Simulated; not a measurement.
Reactions of C₃H₆AlCl, SMILES `C=C[CH2][AlH][Cl]`.

Gas-phase electronic energies from the program, PBE0-D4/def2-TZVP geometries. CCSD(T)/CBS adds triple-zeta CCSD(T) − MP2 to the extrapolated MP2 energy (def2 sets, frozen cores). This one scheme is used for every species. DFT in def2-TZVPP. Elements past krypton have def2 core potentials. For Ge, In, Se, Sn outer-core shells are correlated without core-valence functions, which leaves a few kJ/mol of doubt a bond. Scalar relativity is left out up to krypton. Each species was taken in one conformer, which may not be the lowest. Close contacts that the SMILES don't draw, and that count in the energies: O···B 1.68 Å in `BCO`.

```tsv
reaction	B2PLYP (kJ/mol)	CCSD(T)/CBS(def2) (kJ/mol)
`C=C[CH2][AlH][Cl]` + silanol → `[SiH3]O[CH2][AlH][Cl]` + ethylene	79	81
`C=C[CH2][AlH][Cl]` + `C[NH][SnH3]` → `C[NH][AlH][Cl]` + `C=C[CH2][SnH3]`	-96	-91
`C=C[CH2][AlH][Cl]` + `C=CN[SiH3]` → `C=CCN([SiH3])C=C` + `[AlH2][Cl]`	72	69
`C=C[CH2][AlH][Cl]` + `C=CS` → `C=CCSC=C` + `[AlH2][Cl]`	41	42
`C=C[CH2][AlH][Cl]` + `[GeH3][SeH]` → `C=C[Se][GeH3]` + `[CH3][AlH][Cl]`	2	6
`C=C[CH2][AlH][Cl]` + `BCO` → `BC[O][AlH][Cl]` + propene	-145	-135
`C=C[CH2][AlH][Cl]` + `[SiH3]N[SiH3]` → `[SiH3][N]([SiH3])[AlH][Cl]` + propene	-105	-106
`C=C[CH2][AlH][Cl]` + `P[SiH2][AlH][Cl]` → `C=C[CH2][Al]([Cl])[Cl]` + `[AlH2][SiH2]P`	14	13
`C=C[CH2][AlH][Cl]` + `[NH2][InH2]` → `C=C[NH][InH2]` + `[CH3][AlH][Cl]`	-5	3
`C=C[CH2][AlH][Cl]` + `N[SiH3]` → `[SiH3][NH][AlH][Cl]` + propene	-109	-105
```

Largest T1 diagnostic: 0.016, for `[NH2][InH2]`.

Wall times of runs on species here (4 to 18 atoms): PBE0-D4/def2-TZVPP single point (27 runs), 0.5 to 9.5 s each on 2 to 4 threads, plus one NVIDIA H100 GPU for 3 of the runs; PBE0-D4/def2-TZVP vibrational analysis (23 runs), 2.9 s to 13 min each on 2 to 4 threads, plus one NVIDIA H100 GPU for 2 of the runs. They ran on various AMD EPYC, Arm Neoverse and Intel Xeon processors (where recorded). Some hosts and some GPUs were shared, so the times are rough. The program was a development build.
